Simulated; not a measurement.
Cf4+, configuration [Rn] 5f8. All-electron calculation, scalar-relativistic Kohn-Sham, r2SCAN, spin-polarised, spherical densities, finite nucleus; open shells are filled with parallel spins first (spin-orbit coupling, left out, can overturn this in heavy ions); meta-GGA in the generalised Kohn-Sham scheme; Fermi nuclear charge, rms radius 5.84 fm (estimated from 0.836 A^(1/3) + 0.57 fm). Program: a radial shooting solver on a logarithmic mesh with Libxc functionals.

Normalised radial functions P(r) = r R(r), r in bohr:

| r | 5d down | 6s up | 6s down |
|---|---|---|---|
| 0.0006805 | 0.0000 | 0.0685 | 0.0668 |
| 0.0007923 | 0.0000 | 0.0752 | 0.0733 |
| 0.000915 | 0.0000 | 0.0820 | 0.0799 |
| 0.001057 | 0.0000 | 0.0891 | 0.0868 |
| 0.00122 | 0.0001 | 0.0965 | 0.0941 |
| 0.001409 | 0.0001 | 0.1042 | 0.1015 |
| 0.001641 | 0.0001 | 0.1124 | 0.1095 |
| 0.001895 | 0.0002 | 0.1201 | 0.1171 |
| 0.002188 | 0.0003 | 0.1276 | 0.1244 |
| 0.002527 | 0.0004 | 0.1346 | 0.1312 |
| 0.002919 | 0.0006 | 0.1408 | 0.1372 |
| 0.003398 | 0.0009 | 0.1459 | 0.1422 |
| 0.003924 | 0.0014 | 0.1489 | 0.1451 |
| 0.004532 | 0.0020 | 0.1495 | 0.1457 |
| 0.005234 | 0.0029 | 0.1470 | 0.1433 |
| 0.006093 | 0.0043 | 0.1403 | 0.1367 |
| 0.007037 | 0.0062 | 0.1290 | 0.1258 |
| 0.008126 | 0.0089 | 0.1124 | 0.1095 |
| 0.009385 | 0.0128 | 0.0896 | 0.0873 |
| 0.01084 | 0.0183 | 0.0603 | 0.0588 |
| 0.01262 | 0.0265 | 0.0224 | 0.0219 |
| 0.01457 | 0.0374 | -0.0194 | -0.0189 |
| 0.01683 | 0.0523 | -0.0655 | -0.0638 |
| 0.01944 | 0.0723 | -0.1129 | -0.1100 |
| 0.02245 | 0.0989 | -0.1577 | -0.1537 |
| 0.02613 | 0.1355 | -0.1963 | -0.1913 |
| 0.03018 | 0.1795 | -0.2176 | -0.2121 |
| 0.03485 | 0.2330 | -0.2174 | -0.2118 |
| 0.04025 | 0.2953 | -0.1896 | -0.1848 |
| 0.04648 | 0.3639 | -0.1312 | -0.1278 |
| 0.05412 | 0.4369 | -0.0383 | -0.0373 |
| 0.0625 | 0.4973 | 0.0699 | 0.0682 |
| 0.07218 | 0.5363 | 0.1805 | 0.1760 |
| 0.08336 | 0.5382 | 0.2692 | 0.2624 |
| 0.09627 | 0.4868 | 0.3088 | 0.3009 |
| 0.1121 | 0.3606 | 0.2726 | 0.2655 |
| 0.1294 | 0.1700 | 0.1564 | 0.1523 |
| 0.1495 | -0.0764 | -0.0227 | -0.0223 |
| 0.1726 | -0.3460 | -0.2216 | -0.2161 |
| 0.1994 | -0.5877 | -0.3775 | -0.3679 |
| 0.2321 | -0.7449 | -0.4248 | -0.4139 |
| 0.268 | -0.7433 | -0.3191 | -0.3107 |
| 0.3096 | -0.5655 | -0.0788 | -0.0763 |
| 0.3575 | -0.2241 | 0.2280 | 0.2228 |
| 0.4129 | 0.2244 | 0.4951 | 0.4827 |
| 0.4806 | 0.7152 | 0.6161 | 0.5994 |
| 0.5551 | 1.0921 | 0.5122 | 0.4959 |
| 0.6411 | 1.3060 | 0.2063 | 0.1961 |
| 0.7404 | 1.3293 | -0.2190 | -0.2187 |
| 0.8619 | 1.1771 | -0.6626 | -0.6504 |
| 0.9954 | 0.9316 | -0.9619 | -0.9442 |
| 1.15 | 0.6610 | -1.0825 | -1.0682 |
| 1.328 | 0.4218 | -1.0274 | -1.0233 |
| 1.533 | 0.2414 | -0.8474 | -0.8561 |
| 1.785 | 0.1177 | -0.6002 | -0.6190 |
| 2.061 | 0.0521 | -0.3783 | -0.4002 |
| 2.381 | 0.0199 | -0.2073 | -0.2263 |
| 2.749 | 0.0063 | -0.0972 | -0.1097 |
| 3.175 | 0.0016 | -0.0383 | -0.0447 |
| 3.696 | 0.0003 | -0.0116 | -0.0141 |
| 4.269 | 0.0000 | -0.0030 | -0.0038 |
| 4.93 | 0.0000 | -0.0006 | -0.0008 |

5d down: eigenvalue -172.83 eV, 2 radial nodes at r = 0.143, 0.385 bohr, <r> = 0.769 bohr, 90 % of the charge inside 1.12 bohr. 6s up: eigenvalue -102.89 eV, 5 radial nodes at r = 0.0137, 0.0571, 0.147, 0.322, 0.689 bohr, <r> = 1.27 bohr, 90 % of the charge inside 1.79 bohr. 6s down: eigenvalue -98.809 eV, 5 radial nodes at r = 0.0137, 0.0571, 0.147, 0.322, 0.688 bohr, <r> = 1.29 bohr, 90 % of the charge inside 1.83 bohr.

The calculation behind this needed 0.3 s of wall time on one thread (processor not recorded).
